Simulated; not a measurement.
Valence configurations of the americium ion Am+ (all share [Rn]). Method: scalar-relativistic Kohn-Sham, BLYP, spin-polarised, spherical densities, finite nucleus; open shells are filled with parallel spins first (spin-orbit coupling, left out, can overturn this in heavy ions); Fermi nuclear charge, rms radius 5.9048 fm; computed with a radial shooting solver on a logarithmic mesh with Libxc functionals. Energies are relative to 5f7 7s1; eigenvalues in eV for spin up.

| valence | E (eV) | moment (Bohr magnetons) | e(5f) | e(6d) | e(7p) | e(7s) |
|---|---|---|---|---|---|---|
| 5f7 7s1 | 0.000 | 8 | -9.714 | - | - | -9.371 |
| 5f6.5 7s1.5 | 1.045 | 7 | -12.119 | - | - | -9.917 |
| 5f7 6d1 | 2.340 | 8 | -8.650 | -6.409 | - | - |
| 5f6 7s2 | 2.934 | 6 | -14.671 | - | - | -10.442 |
| 5f6 6d1 7s1 | 3.813 | 8 | -13.235 | -8.291 | - | -10.120 |
| 5f7 7p1 | 4.160 | 8 | -11.185 | - | -6.041 | - |
| 5f6 7s1 7p1 | 6.858 | 8 | -16.043 | - | -6.759 | -11.594 |
| 5f6 7p2 | 11.741 | 8 | -17.424 | - | -7.397 | - |
| 5f5 7s2 7p1 | 14.493 | 6 | -21.527 | - | -7.277 | -12.638 |
| 5f5 7s1 7p2 | 18.872 | 8 | -22.764 | - | -8.062 | -13.648 |

NIST lists [Rn] 5f7 7s1 as the ground configuration; this level of theory agrees among the configurations tried. The energies are those of spherical high-spin densities, not of single terms.

Cost: 10 timed runs behind this took 0.46 to 0.48 s of wall time each (median 0.47 s), on one thread (processor not recorded).
